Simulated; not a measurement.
Reactions of ClH6NO2Si2 (`O[SiH2]N[SiH](O)Cl`).

Program: an electronic-structure code. Geometries: PBE0-D4/def2-TZVP. ΔE: electronic, gas phase. CBS: MP2 limit from def2 TZ/QZ plus the TZ coupled-cluster correction, frozen cores. This one scheme is used for every species. DFT in def2-TZVPP. For Ge, Se outer-core shells are correlated without core-valence functions, which leaves a few kJ/mol of doubt a bond. Scalar relativity is left out up to krypton. Each species was taken in one conformer, which may not be the lowest.

```
                                                                             reaction  CCSD(T)/CBS(def2) (kJ/mol)
                          `O[SiH2]N[SiH](O)Cl` + CH₃NH₂ → `CN[SiH2]O` + `N[SiH](O)Cl`                           5
            `O[SiH2]N[SiH](O)Cl` + `CN[SiH2]F` → `CN([SiH2]O)[SiH2]F` + `N[SiH](O)Cl`                          -1
`O[SiH2]N[SiH](O)Cl` + `[OH][GeH2][SiH3]` → `[OH][GeH2][SiH](O)Cl` + `O[SiH2]N[SiH3]`                          26
                  `O[SiH2]N[SiH](O)Cl` + `[SiH3]P` → `O[SiH2]P[SiH3]` + `N[SiH](O)Cl`                          42
                               `O[SiH2]N[SiH](O)Cl` + H₂O → `O[SiH2]N[SiH](O)O` + HCl                         -10
        `O[SiH2]N[SiH](O)Cl` + `N[Si](O)(O)O` → `O[SiH2]N[Si](O)(O)O` + `N[SiH](O)Cl`                           ?
           `O[SiH2]N[SiH](O)Cl` + `[SiH3][SeH]` → `O[SiH2][Se][SiH3]` + `N[SiH](O)Cl`                           ?
```

**Question.** Fill in the missing values. (An estimate is asked.)

**Answer.** Computed: `O[SiH2]N[SiH](O)Cl` + `N[Si](O)(O)O` → `O[SiH2]N[Si](O)(O)O` + `N[SiH](O)Cl`: -9.3 kJ/mol; `O[SiH2]N[SiH](O)Cl` + `[SiH3][SeH]` → `O[SiH2][Se][SiH3]` + `N[SiH](O)Cl`: -4.2 kJ/mol.

Largest T1 diagnostic: 0.013, for `[SiH3]P`.

Wall-clock times of runs on species here (2 to 14 atoms): PBE0-D4/def2-TZVPP single point (18 runs), 0.2 to 10 s each on 2 to 4 threads, plus one NVIDIA H100 GPU for 4 of the runs; PBE0-D4/def2-TZVP vibrational analysis (13 runs), 0.8 s to 3.2 min each on 2 to 4 threads, plus one NVIDIA H100 GPU for 2 of the runs. They ran on various AMD EPYC, Arm Neoverse and Intel Xeon processors (where recorded). Some hosts and some GPUs were shared, and the program was a development build.
